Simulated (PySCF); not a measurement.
Orbital gap (eV) of eight silicon and germanium compounds: PBE beside CAM-B3LYP, computed with PySCF for isolated molecules in the bases named; differences from unrounded values. The eight are the first of their class met in an unordered collection, after screening for sound electronic states; none was chosen by its value. Each molecule has one DFT geometry for both levels.

| molecule | basis | CAM-B3LYP | PBE | difference |
|---|---|---|---|---|
| Si(Me)(OH)3 (CH6O3Si), SMILES O[Si](C)(O)O | def2-TZVP | 11.38 | 6.71 | -4.67 |
| C₂H₇ClSi₃, SMILES [SiH2]1[SiH2][Si@H](Cl)C=C1 | def2-TZVP | 8.61 | 4.18 | -4.42 |
| C2H6OSi2, SMILES C1=C[SiH2]O[SiH2]1 | def2-TZVP | 9.60 | 4.97 | -4.63 |
| Ge(F)(Cl)(OH)2 (ClFGeH2O2), SMILES [F][Ge]([OH])([OH])[Cl] | def2-TZVP | 10.95 | 5.87 | -5.07 |
| Si(OH)2(SH)2 (H4O2S2Si), SMILES O[Si](O)(S)S | def2-TZVP | 10.11 | 5.70 | -4.40 |
| CH5ClO2Si, SMILES O[Si](O)(C)Cl | def2-TZVP | 11.75 | 7.13 | -4.62 |
| C2H7FSi3, SMILES F[SiH2]C#C[SiH2][SiH3] | def2-TZVP | 8.99 | 4.68 | -4.30 |
| CH7FOSi2, SMILES [SiH2](O[SiH2]F)C | def2-TZVP | 11.33 | 6.63 | -4.70 |

PBE lies below CAM-B3LYP in 8 and above it in 0 of the eight; the mean signed difference is -4.60 and the largest -5.07 eV.
